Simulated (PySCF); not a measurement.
Isomers of C5H13PS, mass 136.048 u with the commonest isotopes. The calculation used PBE0/pcSseg-1 in PySCF (dipole) on a GFN2-xTB geometry, gas phase. One conformer each, none proved a minimum here; rigid rotors.

Task: Order these by radius of gyration √(Σ m r²/M), smallest first.
A. `[CH3:1][S:2][CH2:3][PH:4][CH:5]([CH3:6])[CH3:7]` with C1–S2–C3–P4 -171°, S2–C3–P4–C5 -49°, C3–P4–C5–C6 -75°
B. `[CH2:1]=[P:2]([CH3:3])([CH3:4])[CH2:5][S:6][CH3:7]` with C1–P2–C5–S6 180°, P2–C5–S6–C7 180°
C. `[CH3:1][CH:2]([CH3:3])[CH2:4][P@@H:5]([CH3:6])=[S:7]` with C1–C2–C4–P5 -62°, C2–C4–P5–C6 -172°
D. `[CH3:1][CH2:2][CH2:3][P:4]([CH3:5])([CH3:6])=[S:7]` with C1–C2–C3–P4 173°, C2–C3–P4–C5 72°

Result: D (2.104 Å), C (2.129 Å), B (2.162 Å), A (2.238 Å).

Task: Order these by dipole moment, smallest first.
A. `[CH3:1][CH2:2][CH2:3][P:4]([CH3:5])([CH3:6])=[S:7]` with C1–C2–C3–P4 173°, C2–C3–P4–C5 72°
B. `[CH3:1][S:2][CH2:3][PH:4][CH:5]([CH3:6])[CH3:7]` with C1–S2–C3–P4 -171°, S2–C3–P4–C5 -49°, C3–P4–C5–C6 -75°
C. `[CH2:1]=[P:2]([CH3:3])([CH3:4])[CH2:5][S:6][CH3:7]` with C1–P2–C5–S6 180°, P2–C5–S6–C7 180°
D. `[CH3:1][CH:2]([CH3:3])[CH2:4][P@@H:5]([CH3:6])=[S:7]` with C1–C2–C4–P5 -62°, C2–C4–P5–C6 -172°

Result: B (1.29 D), C (2.96 D), D (4.36 D), A (4.70 D).

Task: Order these by rotational constant A, smallest first.
A. `[CH2:1]=[P:2]([CH3:3])([CH3:4])[CH2:5][S:6][CH3:7]` with C1–P2–C5–S6 180°, P2–C5–S6–C7 180°
B. `[CH3:1][CH:2]([CH3:3])[CH2:4][P@@H:5]([CH3:6])=[S:7]` with C1–C2–C4–P5 -62°, C2–C4–P5–C6 -172°
C. `[CH3:1][CH2:2][CH2:3][P:4]([CH3:5])([CH3:6])=[S:7]` with C1–C2–C3–P4 173°, C2–C3–P4–C5 72°
D. `[CH3:1][S:2][CH2:3][PH:4][CH:5]([CH3:6])[CH3:7]` with C1–S2–C3–P4 -171°, S2–C3–P4–C5 -49°, C3–P4–C5–C6 -75°

Result: C (2276 MHz), B (2598 MHz), D (3198 MHz), A (3319 MHz).

| SMILES | point group | Ia (u·Å²) | Ib (u·Å²) | Ic (u·Å²) | κ | μa (D) | μb (D) | μc (D) |
| --- | --- | --- | --- | --- | --- | --- | --- | --- |
| C=P(C)(C)CSC | Cs | 152.26 | 558.02 | 561.14 | -1.00 | 2.94 | 0.34 | 0.00 |
| CC(C)C[P@@H](C)=S | C1 | 194.51 | 475.15 | 564.04 | -0.80 | 1.65 | 3.91 | 0.96 |
| CSCPC(C)C | C1 | 158.03 | 583.55 | 620.75 | -0.96 | 1.03 | 0.33 | 0.71 |
| CCCP(C)(C)=S | C1 | 222.04 | 457.43 | 525.26 | -0.78 | 1.57 | 4.42 | 0.15 |

Timing: 4 timed runs behind this (PBE0/pcSseg-1 NMR shielding; inputs of 20 atoms) took 28 s to 2 min of wall time each, on one thread of AMD EPYC 7R43 or Arm Neoverse V1 (where recorded). Some hosts were shared with other jobs.
